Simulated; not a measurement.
Computed with an electronic-structure code on PBE0-D4/def2-TZVP structures; ΔE is electronic, products minus reactants. CBS: MP2 limit from def2 TZ/QZ plus the TZ coupled-cluster correction, frozen cores. Functionals use def2-TZVPP. B3LYP here is the variant with VWN-RPA as its local correlation; programs differ in this. HSE06 is defined as in plane-wave codes. For Se outer-core shells are correlated without core-valence functions, which leaves a few kJ/mol of doubt a bond. Scalar relativity is left out up to krypton. Each species was taken in one conformer, which may not be the lowest.

Consider the redistribution: `C[SiH2]CF` + `C[Se]C#N` → `N#C[SiH2]CF` + `C[Se]C`.

```tsv
level	ΔE (kJ/mol)	difference from CCSD(T)/CBS
BLYP-D4	-12.6	7.4
r2SCAN-D4	-10.3	9.7
PBE0-D4	-11.5	8.5
B3LYP-D4	-15.0	5.0
r2SCANh-D4	-11.5	8.5
r2SCAN0-D4	-13.2	6.8
HSE06-D4	-11.5	8.5
ωB97X-V	-16.9	3.1
B2PLYP	-17.4	2.6
PBE-QIDH	-15.5	4.5
BLYP	-13.8	6.2
r2SCAN	-10.5	9.5
RPA@PBE/def2-TZVPP	-20.0	0.0
SCS-MP2/def2-TZVPP	-20.8	-0.8
CCSD(T)/def2-TZVPP	-18.5	1.5
MP2/def2-QZVPP	-18.8	1.2
CCSD(T)/CBS	-20.0	0
```

Q: What do rigid-rotor, harmonic-oscillator terms from PBE0-D4/def2-TZVP frequencies (298.15 K, 1 bar) make of the CCSD(T)/CBS value? (Estimate.)

A: the program gave: ΔZPE = +1.7 kJ/mol, ΔH = -17.9 kJ/mol, ΔS = -2 J/(mol·K), ΔG = -17.2 kJ/mol.

Largest T1 diagnostic among the species: 0.013.

Leaving LDA and LC-ωPBE aside and taking each functional with its dispersion term where it has one, the values, not all of them listed here, spread over 11.7 kJ/mol, from BHLYP-D4 to PBE-D4. LDA lies +4.9 kJ/mol from PBE without D4. From PBE to PBE0 (25 % exact exchange), in def2-TZVPP and without D4, ΔE moves by −3.8 kJ/mol.

CCSD(T)/CBS has its own doubt, a few kJ/mol and more with outer-core shells, so smaller differences from it don't rank the levels.

Wall-clock times of runs on species here (7 to 11 atoms): BLYP-D4/def2-TZVPP single point (4 runs), 1.4 to 2.8 s each; PBE0-D4/def2-TZVPP single point (4 runs), 2.2 to 3.9 s each; B3LYP-D4/def2-TZVPP single point (4 runs), 3.3 to 6.5 s each; r2SCANh-D4/def2-TZVPP single point (4 runs), 3.7 to 7 s each; MP2/def2-QZVPP single point (4 runs), 15 to 37 s each; PBE0-D4/def2-TZVP vibrational analysis (4 runs), 72 s to 3.1 min each. They ran on 2 threads of Arm Neoverse V1 or Arm Neoverse V2 (where recorded). Some hosts were shared, and the program was a development build.
